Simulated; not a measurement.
Values are calculated unless marked as measured or tabulated.
Question: Species: neutral neptunium. Configuration: [Rn] 5f3 6d2 7s2 (not the ground configuration). Level of theory: scalar-relativistic Kohn-Sham, PBE, spin-unpolarised, spherical densities, point nucleus (a radial shooting solver on a logarithmic mesh with Libxc functionals). Some entries of the table are withheld. Estimate them.

| orbital | occ. | eigenvalue (Ry) | r(max) (bohr) | <1/r> (bohr^-1) |
|---|---|---|---|---|
| 1s | 2 | -8763.587 | 0.007952 | (1) |
| 2s | 2 | -1645.687 | 0.04745 | 29.57 |
| 2p | 6 | -1360.933 | 0.04071 | 24.49 |
| 3s | 2 | -417.3382 | 0.1344 | 10.88 |
| 3p | 6 | -338.5559 | 0.1376 | 9.458 |
| 3d | 10 | -271.6380 | 0.1125 | 8.764 |
| 4s | 2 | -107.3883 | (2) | 4.750 |
| 4p | 6 | -81.68117 | 0.3205 | 4.163 |
| 4d | 10 | -56.29329 | 0.3234 | 3.760 |
| 4f | 14 | -29.52985 | 0.2804 | 3.418 |
| 5s | 2 | -24.31530 | 0.6202 | 2.150 |
| 5p | 6 | -16.32167 | 0.6898 | 1.852 |
| 5d | 10 | -8.01808 | 0.7777 | 1.542 |
| 6s | 2 | -3.88419 | 1.309 | 0.9297 |
| 6p | 6 | -1.92142 | (3) | 0.7406 |
| 5f | 3 | -0.55003 | (4) | 0.9993 |
| 7s | 2 | -0.34372 | (5) | 0.3259 |
| 6d | 2 | -0.22540 | 2.246 | 0.4372 |

Answer: 
(1) 1s <1/r> (bohr^-1): 125.5
(2) 4s r(max) (bohr): 0.2992
(3) 6p r(max) (bohr): 1.559
(4) 5f r(max) (bohr): 1.004
(5) 7s r(max) (bohr): 3.304

The run behind this needed 0.21 s of wall time on one thread (processor not recorded).
